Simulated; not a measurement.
Values are calculated unless marked as measured or tabulated.
U17+, 75 electrons, occupied as [Xe] 4f14 5d7. Level of theory: Dirac Kohn-Sham, exchange-only PBE, spin-unpolarised, spherical densities, finite nucleus; open shells fill j = l - 1/2 first; Fermi nuclear charge, rms radius 5.8571 fm (a radial shooting solver on a logarithmic mesh with Libxc functionals).

Unscreened Slater integrals over Kohn-Sham orbitals (hartree). Large and small components are both included. Empty in this configuration: 6s1/2.

integral,value
"F0(5d5/2,5d5/2)",1.0893
"F2(5d5/2,5d5/2)",0.58200
"F4(5d5/2,5d5/2)",0.40067
"F0(5d5/2,5d3/2)",1.1025
"F2(5d5/2,5d3/2)",0.58815
"G2(5d5/2,5d3/2)",0.58635
"G4(5d5/2,5d3/2)",0.40371
"F0(5d5/2,5p3/2)",1.1419
"F2(5d5/2,5p3/2)",0.60662
"G1(5d5/2,5p3/2)",0.76442
"G3(5d5/2,5p3/2)",0.48627
"F0(5d5/2,5p1/2)",1.1849
"G3(5d5/2,5p1/2)",0.45234
"F0(5d5/2,6s1/2)",0.84593
"G2(5d5/2,6s1/2)",0.15271
"F0(5d3/2,5d3/2)",1.1163
"F2(5d3/2,5d3/2)",0.59570
"F0(5d3/2,5p3/2)",1.1578
"F2(5d3/2,5p3/2)",0.61789
"G1(5d3/2,5p3/2)",0.78358
"G3(5d3/2,5p3/2)",0.49897
"F0(5d3/2,5p1/2)",1.2036
"G1(5d3/2,5p1/2)",0.75018
"F0(5d3/2,6s1/2)",0.85097
"G2(5d3/2,6s1/2)",0.14079
"F0(5p3/2,5p3/2)",1.2059
"F2(5p3/2,5p3/2)",0.65236
"F0(5p3/2,5p1/2)",1.2598
"G2(5p3/2,5p1/2)",0.64505
"F0(5p3/2,6s1/2)",0.86606
"G1(5p3/2,6s1/2)",0.097492
"F0(5p1/2,5p1/2)",1.3263
"F0(5p1/2,6s1/2)",0.88314
"G1(5p1/2,6s1/2)",0.081584
"F0(6s1/2,6s1/2)",0.73979

Time and hardware: the run behind this took 0.17 s (wall time) on one thread (processor not recorded).
